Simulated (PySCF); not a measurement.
How methods differ on the ionisation energy of At²⁺

At²⁺ [Xe] 4f14 5d10 6s2 6p3 (4S) → At³⁺ [Xe] 4f14 5d10 6s2 6p2 (3P), as a difference of total energies. Calculation: PySCF 2.14, in x2c-QZVPPall (16s10p9d6f1g, 142 functions); scalar relativity by spin-free X2C-1e. Correlated levels: valence: [Xe] 4f14 5d10 frozen; valence and next inner shell: [Kr] 4d10 4f14 frozen. The calculations carry no spin-orbit coupling.

| method | ionisation energy (eV) | difference from reference (eV) |
| --- | --- | --- |
| UHF | 28.240 | +1.660 |
| LDA | 28.863 | +2.283 |
| PBE | 28.623 | +2.043 |
| PBE0 | 28.744 | +2.164 |
| r2SCAN | 28.875 | +2.295 |
| ROHF | 28.252 | +1.672 |
| MP2 (valence) | 28.637 | +2.057 |
| SCS-MP2 (valence) | 28.525 | +1.945 |
| MP2 (valence and next inner shell) | 28.920 | +2.340 |
| SCS-MP2 (valence and next inner shell) | 28.723 | +2.143 |

Reference: 26.58 ± 0.05 eV (semi-empirical (NIST evaluation); NIST Atomic Spectra Database, ionization energies).

Spin-orbit coupling is strong in these open shells (close to jj coupling). The scalar numbers leave it out and a first-order estimate fails, so it can dominate the gap to the real levels.
